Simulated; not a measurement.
Ionisation ladder of thorium, from Th LXVII to Th LXXXVIII. Each ion is in the ground configuration listed by NIST, and IE = E(next ion) - E(this ion). Calculated with a radial shooting solver on a logarithmic mesh with Libxc functionals: Dirac Kohn-Sham, relativistic LDA (MacDonald-Vosko exchange, VWN5 correlation), spin-unpolarised, spherical densities, finite nucleus; open shells fill j = l - 1/2 first; Fermi nuclear charge, rms radius 5.7848 fm.

| species | configuration | E (hartree) | IE, Delta-SCF (eV) | <r> HOMO (bohr) | IE, NIST (eV) | kind | error (eV) |
|---|---|---|---|---|---|---|---|
| Th LXVII | [Ar] 3d6 | -22039.7758 | 7640.5 | 0.136 | 7650 | theory | -9.5 |
| Th LXVIII | [Ar] 3d5 | -21758.9936 | 7812.6 | 0.135 | 7810 | theory | +2.6 |
| Th LXIX | [Ar] 3d4 | -21471.8855 | 8178.3 | 0.130 | 8180 | theory | -1.7 |
| Th LXX | [Ar] 3d3 | -21171.3377 | 8359.1 | 0.129 | 8350 | theory | +9.1 |
| Th LXXI | [Ar] 3d2 | -20864.1476 | 8541.2 | 0.128 | 8550 | theory | -8.8 |
| Th LXXII | [Ar] 3d1 | -20550.2638 | 8724.7 | 0.127 | 8720 | theory | +4.7 |
| Th LXXIII | [Ar] | -20229.6366 | 9215.1 | 0.149 | 9220 | theory | -4.9 |
| Th LXXIV | [Ne] 3s2 3p5 | -19890.9870 | 9372.4 | 0.148 | 9370 | theory | +2.4 |
| Th LXXV | [Ne] 3s2 3p4 | -19546.5582 | 9530.1 | 0.148 | 9540 | theory | -9.9 |
| Th LXXVI | [Ne] 3s2 3p3 | -19196.3351 | 9687.9 | 0.147 | 9690 | theory | -2.1 |
| Th LXXVII | [Ne] 3s2 3p2 | -18840.3100 | 10800.2 | 0.132 | 10790 | theory | +10.2 |
| Th LXXVIII | [Ne] 3s2 3p1 | -18443.4089 | 10976.1 | 0.132 | 10970 | theory | +6.1 |
| Th LXXIX | [Ne] 3s2 | -18040.0454 | 11351.3 | 0.141 | 11340 | theory | +11.3 |
| Th LXXX | [Ne] 3s1 | -17622.8923 | 11506.1 | 0.141 | 11510 | theory | -3.9 |
| Th LXXXI | [Ne] | -17200.0516 | 24053 | 0.0564 | 24060 | theory | -7.1 |
| Th LXXXII | [He] 2s2 2p5 | -16316.1238 | 24476 | 0.0561 | 24480 | theory | -3.5 |
| Th LXXXIII | [He] 2s2 2p4 | -15416.6303 | 24902 | 0.0558 | 24940 | theory | -38.3 |
| Th LXXXIV | [He] 2s2 2p3 | -14501.5092 | 25328 | 0.0555 | 25360 | theory | -31.9 |
| Th LXXXV | [He] 2s2 2p2 | -13570.7189 | 29451 | 0.0460 | 29410 | theory | +40.8 |
| Th LXXXVI | [He] 2s2 2p1 | -12488.4222 | 29970 | 0.0457 | 29970 | theory | -0.5 |
| Th LXXXVII | [He] 2s2 | -11387.0621 | 30683 | 0.0565 | 30680 | theory | +3.1 |
| Th LXXXVIII | [He] 2s1 | -10259.4773 | 31069 | 0.0563 | 31123 | theory | -53.4 |

Reference values: NIST Atomic Spectra Database (exp. = measured, semi-emp. = semi-empirical, theory = theoretical value adopted there). Errors are taken from the NIST values before rounding. The ionisation energy per charge of the ion left behind rises most, in proportion, at Th LXXXI ([Ne]), from 143.83 to 296.95 eV. Spin polarisation and multiplet splitting are left out, so open shells lie too high by an amount that depends on their filling.

Beside tabulated values, note that spin-unpolarised runs miss the spin-polarisation part of the exchange energy of open shells.

Cost: 23 timed runs behind this took 0.01 to 0.07 s of wall time each (median 0.05 s), on one thread (processor not recorded).
